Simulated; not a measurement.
Reactions of C4H12N2OW, SMILES `C[N]=[W]([CH3])(=[N]C)[O]C`.

Gas-phase electronic energies from the program, PBE0-D4/def2-TZVP geometries. CCSD(T)/CBS is the MP2 limit (def2-TZVPP, def2-QZVPP) plus CCSD(T) − MP2 in def2-TZVPP, frozen cores. This one scheme is used for every species. DFT in def2-TZVPP. Elements past krypton have def2 core potentials. For Mo, W outer-core shells are correlated without core-valence functions, which leaves a few kJ/mol of doubt a bond. One conformer a species, not always the lowest.

```
                                                                                                               reaction  ωB97X-V (kJ/mol)  r2SCAN-D4 (kJ/mol)  PBE0-D4 (kJ/mol)  B2PLYP (kJ/mol)  CCSD(T)/CBS(def2) (kJ/mol)
                                                 `C[N]=[W]([CH3])(=[N]C)[O]C` + H₂O → `C[N]=[W]([OH])(=[N]C)[O]C` + CH₄              -110                -113              -102             -110                         -97
                                                `C[N]=[W]([CH3])(=[N]C)[O]C` + NH₃ → `C[N]=[W]([NH2])(=[N]C)[O]C` + CH₄               -77                 -79               -74              -78                         -73
`C[N]=[W]([CH3])(=[N]C)[O]C` + `[NH2][Mo](=[S])(=[S])[Cl]` → `C[N]=[W]([NH2])(=[N]C)[O]C` + `[CH3][Mo](=[S])(=[S])[Cl]`                13                  17                16               15                          12
                                               `C[N]=[W]([CH3])(=[N]C)[O]C` + CH₃OH → `C[N]=[W](=[N]C)([O]C)[O]C` + CH₄              -114                -120              -109             -116                        -107
```

Largest T1 diagnostic: 0.025, for `[CH3][Mo](=[S])(=[S])[Cl]`, so its coupled-cluster energy is less sure.

Wall times of runs on species here (3 to 21 atoms): PBE0-D4/def2-TZVPP single point (10 runs), 0.2 to 14 s each on 2 to 5 threads, plus one NVIDIA H100 GPU for 4 of the runs; CCSD(T)/def2-TZVPP single point (10 runs), 0.3 s to 5.5 min each on 2 to 5 threads, plus one NVIDIA H100 GPU for 4 of the runs. They ran on various AMD EPYC and Arm Neoverse processors (where recorded). Some hosts and some GPUs were shared, and the program was a development build.
